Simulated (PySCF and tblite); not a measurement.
Computed ¹H and ¹³C shifts (ppm) of 4 molecules with 12 carbons each, averaged over conformers at 298.15 K: GIAO PBE0/6-31G* on GFN2-xTB geometries, unscaled, against TMS (¹H), TMS (¹³C) at the same level; H on other atoms than carbon is left out (PySCF, tblite).

P. ¹H: 7.46 (4H), 7.25 (2H), 6.98 (4H) ¹³C: 142.2 (2C), 122.9 (4C), 121.0 (2C), 114.3 (4C)
Q. ¹H: 8.52 (1H), 8.01 (1H), 7.93 (1H), 7.86 (1H), 7.70 (1H), 7.62 (1H), 2.79 (3H) ¹³C: 130.3 (1C), 127.6 (1C), 127.3 (1C), 124.8 (1C), 124.8 (1C), 124.3 (1C), 123.2 (1C), 122.4 (1C), 122.4 (1C), 119.4 (1C), 117.7 (1C), 21.5 (1C)
R. ¹H: 7.55 (1H), 7.32 (1H), 7.22 (1H), 6.75 (1H), 6.70 (1H), 6.33 (1H), 6.08 (1H), 5.97 (1H), 5.74 (1H), 5.35 (1H) ¹³C: 142.0 (1C), 138.6 (1C), 132.2 (1C), 130.1 (1C), 130.1 (1C), 129.2 (1C), 126.2 (1C), 119.4 (1C), 115.4 (1C), 114.4 (1C), 113.6 (1C), 108.4 (1C)
S. ¹H: 7.62 (2H), 7.57 (2H), 7.57 (2H), 7.46 (1H), 7.10 (2H) ¹³C: 157.6 (1C), 135.8 (1C), 132.4 (1C), 124.1 (2C), 123.0 (2C), 122.0 (2C), 121.1 (1C), 111.6 (2C)

The molecules:
1. C₁₂H₉F, SMILES Fc1ccc(-c2ccccc2)cc1
2. C12H9F3, SMILES Cc1cccc2ccc(C(F)(F)F)cc12
3. C12H10, SMILES C=Cc1ccc2c(c1)C=CC2=C
4. C12H10N2, SMILES c1ccc(/N=N\c2ccccc2)cc1

(1) Which spectrum belongs to which molecule?

Unscaled shifts at such levels can be off by 15 ppm or more for ¹³C and 0.8 ppm for ¹H.

For scale, the study of Fc1ccc(-c2ccccc2)cc1 took 36 s on 1 thread of AMD EPYC 9R14 (shared host) (rough), launched as `OMP_NUM_THREADS=1 python ens_run.py task.json out`.

Answers

(1) P is 4; Q is 2; R is 3; S is 1.

Assigned:
1. [F:1][c:2]1[cH:3][cH:4][c:5](-[c:6]2[cH:7][cH:8][cH:9][cH:10][cH:11]2)[cH:12][cH:13]1: ¹³C: 157.6 (C2), 135.8 (C6), 132.4 (C5), 124.1 (C4/C12), 123.0 (C8/C10), 122.0 (C7/C11), 121.1 (C9), 111.6 (C3/C13) ppm.
2. [CH3:1][c:2]1[cH:3][cH:4][cH:5][c:6]2[cH:7][cH:8][c:9]([C:10]([F:11])([F:12])[F:13])[cH:14][c:15]12: ¹³C: 130.3 (C2), 127.6 (C6), 127.3 (C10), 124.8 (C15), 124.8 (C7), 124.3 (C9), 123.2 (C3), 122.4 (C4), 122.4 (C5), 119.4 (C14), 117.7 (C8), 21.5 (C1) ppm.
3. [CH2:1]=[CH:2][c:3]1[cH:4][cH:5][c:6]2[c:7]([cH:8]1)[CH:9]=[CH:10][C:11]2=[CH2:12]: ¹³C: 142.0 (C11), 138.6 (C7), 132.2 (C2), 130.1 (C3), 130.1 (C6), 129.2 (C9), 126.2 (C10), 119.4 (C4), 115.4 (C5), 114.4 (C8), 113.6 (C12), 108.4 (C1) ppm.
4. [cH:1]1[cH:2][cH:3][c:4](/[N:5]=[N:6]\[c:7]2[cH:8][cH:9][cH:10][cH:11][cH:12]2)[cH:13][cH:14]1: ¹³C: 142.2 (C4/C7), 122.9 (C2/C9/C11/C14), 121.0 (C1/C10), 114.3 (C3/C8/C12/C13) ppm.
